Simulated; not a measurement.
Geometry optimisation, RHF/def2-SVP.

input.yaml

```yaml
crystal:
  periodic: [false, false, false]
  atoms:
    - { symbol: Al, position_ang: [-0.041569, -0.586943, -0.534365] }
    - { symbol: F, position_ang: [0.114162, 0.176464, 2.239739] }
    - { symbol: C, position_ang: [1.78522, -0.178294, -1.091801] }
    - { symbol: H, position_ang: [2.282021, -1.142708, -1.24644] }
    - { symbol: H, position_ang: [1.739339, 0.297785, -2.076924] }
    - { symbol: C, position_ang: [2.622818, 0.686909, -0.134652] }
    - { symbol: H, position_ang: [3.651023, 0.786881, -0.496961] }
    - { symbol: H, position_ang: [2.210722, 1.696036, -0.039818] }
    - { symbol: H, position_ang: [2.669056, 0.258556, 0.870164] }
    - { symbol: Cl, position_ang: [-1.750653, 0.497796, -1.091163] }
    - { symbol: Br, position_ang: [-0.463157, -2.618525, 0.630305] }
    - { symbol: H, position_ang: [-0.136683, -0.652058, 2.527716] }
basis:
  gaussian: { orbitals: def2-SVP }
hamiltonian:
  xc: hf
relax:
  f_tol: 0.03
  max_steps: 50
```

Launched with:

```bash
$ dft run input.yaml --threads 4 --pin off --max-ram 5120MiB --backend cpu --events-out ev --progress --plain --runs-dir out
```

**Question.** Where does it end, and by what steps?

**Answer.** The forces met the threshold. After 6 steps the energy has fallen by 0.290 eV; F2 moved furthest, 0.55 Å. Joined: Al1–F2 (2.88 → 2.08 Å).

```json
{"step": "0", "energy less start (eV)": "0.0000", "largest force component (eV/Å)": "0.763", "accepted": "yes"}
{"step": "1", "energy less start (eV)": "-0.0856", "largest force component (eV/Å)": "1.259", "accepted": "yes"}
{"step": "2", "energy less start (eV)": "-0.2029", "largest force component (eV/Å)": "1.173", "accepted": "yes"}
{"step": "3", "energy less start (eV)": "-0.2833", "largest force component (eV/Å)": "0.297", "accepted": "yes"}
{"step": "4", "energy less start (eV)": "-0.2882", "largest force component (eV/Å)": "0.150", "accepted": "yes"}
{"step": "5", "energy less start (eV)": "-0.2896", "largest force component (eV/Å)": "0.045", "accepted": "yes"}
{"step": "6", "energy less start (eV)": "-0.2900", "largest force component (eV/Å)": "0.019", "accepted": "yes"}
```

```xyz
12
Properties=species:S:1:pos:R:3
Al -0.023 -0.588 -0.256
F 0.079 0.107 1.699
C 1.761 -0.198 -0.964
H 2.266 -1.153 -1.150
H 1.624 0.258 -1.950
C 2.670 0.703 -0.111
H 3.632 0.874 -0.599
H 2.220 1.683 0.067
H 2.881 0.261 0.866
Cl -1.724 0.506 -0.895
Br -0.505 -2.703 0.551
H -0.199 -0.529 2.297
```

Whether the end is a true minimum wasn't checked by a vibrational analysis.

The run took 9.9 s on 4 threads of Intel(R) Xeon(R) 6975P-C (Granite Rapids), with other jobs on the host, peak memory 0.4 GiB.
